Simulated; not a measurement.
Saddle point of CH7BFN, singlet (CH₅N ([CH3][NH2]) + BH₂F ([BH2][F]) → CH₆BN ([BH2][NH][CH3]) + HF; bonds formed: F2–H5; dative contacts that become bonds: B1–N6; bonds broken: B1–F2, H5–N6), PBE0-D4/def2-TZVP structure:

```
11
angstrom
B -0.3340 -0.0332 -1.2288
F -1.7709 -1.0026 -0.6238
H 0.4256 -0.8853 -1.5786
H -0.8436 0.7129 -2.0083
H -1.3059 -0.4011 0.1371
N -0.2007 0.4508 0.1820
C 0.9059 0.0280 1.0300
H -0.4601 1.4148 0.3361
H 1.0787 -1.0379 0.8817
H 1.8317 0.5579 0.7889
H 0.6732 0.1956 2.0836
```

Energies are electronic, without zero-point energy. Barriers and step energies count from the start structure reached by relaxing down the imaginary mode; all methods use the PBE0-D4 structures, on which another method's saddle can fall below an end. Basis: def2-TZVPP, with def2-QZVPP for the basis limit; cores frozen in the correlated methods. B3LYP uses VWN-RPA correlation. Extrapolation: Hartree–Fock as exp(−7.88 √X), correlation as X^−2.97.

| method | barrier (kJ/mol) | step energy (kJ/mol) |
| --- | --- | --- |
| SPW92 | 123.0 | 93.7 |
| PBE-D4 | 129.3 | 75.4 |
| BLYP-D4 | 133.5 | 66.6 |
| r2SCAN-D4 | ? | 84.6 |
| B97M-V | 158.2 | 86.6 |
| PBE0-D4 | 144.1 | 81.9 |
| B3LYP-D4 | ? | 73.3 |
| r2SCAN0-D4 | ? | 87.4 |
| BHLYP-D4 | 161.5 | 81.2 |
| CAM-B3LYP-D4 | 147.6 | 80.4 |
| wB97X-V | 148.4 | 83.7 |
| wB97M-V | 146.2 | 80.7 |
| B2PLYP | 147.4 | 75.5 |
| PBE-QIDH | 152.1 | 85.8 |
| RPA on PBE | 149.3 | 80.1 |
| HF | 184.7 | 76.3 |
| MP2 | 147.7 | 79.5 |
| CCSD | 159.0 | 81.3 |
| CCSD(T) | 152.4 | 80.7 |

Problem. Fill in the withheld barriers. (Judge from chemistry; the value comes from the calculation.)

Solution. Computed: B3LYP-D4 145.0; r2SCAN0-D4 151.5; r2SCAN-D4 142.1 kJ/mol. Each is the energy of the saddle less that of the start structure, by the same method.

For comparison, the barrier by CCSD(T) at an estimated basis limit (MP2 extrapolated from triple and quadruple zeta, plus CCSD(T) − MP2 in triple zeta) is 151.7 kJ/mol.

No T1 diagnostic of these runs exceeds 0.012.

The step is the kind of exchange with an N–H group that builds nitride films in atomic layer and chemical vapour deposition.

Labels in which every atom is bracketed show which atoms are joined, not bond orders.

For scale, one of the runs: CCSD(T)/def2-TZVPP, 222 basis functions, launched by `dft run in.yaml --threads 4 --pin off --events-out ev --progress --plain --max-ram 9574MiB`. Hardware: 4 CPU threads of an Arm Neoverse V1, shared host. Wall time 69 s; peak host memory 3.7 GiB.
